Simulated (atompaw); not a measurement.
# PBE PAW (atompaw) dataset for samarium (Sm), scalar-relativistic all-electron reference.

```
Element                 : samarium
Generator               : atompaw 4.2.0.5
Type                    : PAW
Functional              : PBE
Relativity              : scalar-relativistic
Frozen core             : [Kr] 4d10
Valence charge          : 16
Reference configuration : 4f5.5 5s2 5p6 5d0.5 6s2 6p0
Partial waves           : 5s (bound): rc 2.10 bohr; 6s (bound): rc 2.35 bohr; 5p (bound): rc 2.55 bohr; 6p (bound, empty): rc 3.00 bohr; 5d (bound): rc 3.00 bohr; 5d channel at 1.05 Ry: rc 3.00 bohr; 4f (bound): rc 0.75 bohr; 4f channel at 0.2 Ry: rc 0.75 bohr
Local potential         : troulliermartins scheme with l = 4 at 0.5 Ry, radius 2.55 bohr
Core correction         : smooth core density matched at 2.40 bohr
Augmentation charge     : sinc compensation charge, radius 2.90 bohr; PAW radius 3.00 bohr; waves and projectors: custom polynom2 7 10 vanderbiltortho
```

(1) Does the generator finish with these settings?

Answers

(1) No. atompaw 4.2.0.5 stopped with "atompaw: The overlap operator has at least one negative eigenvalue!": the overlap operator built from these waves and projectors is not positive definite.

Time and hardware: the atompaw run behind this lasted 9.3 s of wall time on one thread (processor not recorded).
